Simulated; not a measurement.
**Energy profile**

The step: AlHCl₂ ([Cl][AlH][Cl]) + C₂H₂ (C#C) → C₂H₃AlCl₂ ([CH2][CH][Al]([Cl])[Cl]); bonds formed: Al1–C5, H2–C6; bonds broken: Al1–H2 (atoms numbered as in the saddle structure below).

Al1  (-0.927, 0.153, -0.309)
H2  (-0.780, -1.253, 0.500)
Cl3  (-1.248, -0.081, -2.373)
Cl4  (-2.001, 1.629, 0.732)
C5  (1.110, 0.456, 0.019)
C6  (0.961, -0.636, 0.583)
H7  (1.742, 1.272, -0.276)
H8  (1.143, -1.541, 1.124)
(Å)

Electronic energies by CCSD(T) at an estimated basis limit (MP2 extrapolated from triple and quadruple zeta, plus CCSD(T) − MP2 in triple zeta), on PBE0-D4/def2-TZVP structures; C$_{2}$H$_{3}$AlCl$_{2}$, closed shell; no counterpoise correction. Basis: def2-TZVPP and def2-QZVPP; cores frozen in the correlated methods. Extrapolation: Hartree–Fock as exp(−7.88 √X), correlation as X^−2.97.

(1) Give the profile in kJ/mol, counted from the separated reactants. (An estimate is asked for; the value comes from the calculation.)

The T1 diagnostic stays at or below 0.016.

Answers

(1) By the calculation:
```csv
point,kJ/mol
"separated: AlHCl$_{2}$ (linked as [Cl][AlH][Cl]; Al1, H2, Cl3, Cl4; singlet) + C$_{2}$H$_{2}$ (linked as [CH][CH]; C5, C6, H7, H8; singlet)",0.0
start structure,-44.9
saddle,27.2
end structure,-201.3
```

For scale, one of the runs: CCSD(T)/def2-TZVPP, 230 basis functions, launched by `dft run in.yaml --threads 4 --pin off --events-out ev --progress --plain --max-ram 9574MiB`. Hardware: 4 CPU threads of an Arm Neoverse V2, shared host. Wall time 76 s; peak host memory 3.6 GiB.
